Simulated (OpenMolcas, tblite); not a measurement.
# How methods differ on C2H6AlN (SMILES CC#[N+][AlH3-])

C2H6AlN: 10 atoms, total charge 0, spin state singlet. As SMILES, `CC#[N+][AlH3-]`. Geometry: relaxed at PBE0-D4/def2-TZVP.

Each level gives the dipole moment (D). The values are calculated.

| level | kind | program | value (D) |
| --- | --- | --- | --- |
| GFN1-xTB | semi-empirical | tblite | 8.07 |
| HF/6-31G* (spherical functions) | Hartree–Fock | OpenMolcas | 8.82 |
| SVWN5/6-31G* (spherical functions) | LDA | OpenMolcas | 8.07 |
| BLYP/6-31G* (spherical functions) | GGA | OpenMolcas | 8.09 |
| PBE/6-31G* (spherical functions) | GGA | OpenMolcas | 8.07 |
| TPSS/6-31G* (spherical functions) | meta-GGA | OpenMolcas | 8.21 |
| BHLYP/6-31G* (spherical functions) | global hybrid | OpenMolcas | 8.51 |

The values span 8.07 to 8.82 D. Magnitudes only.
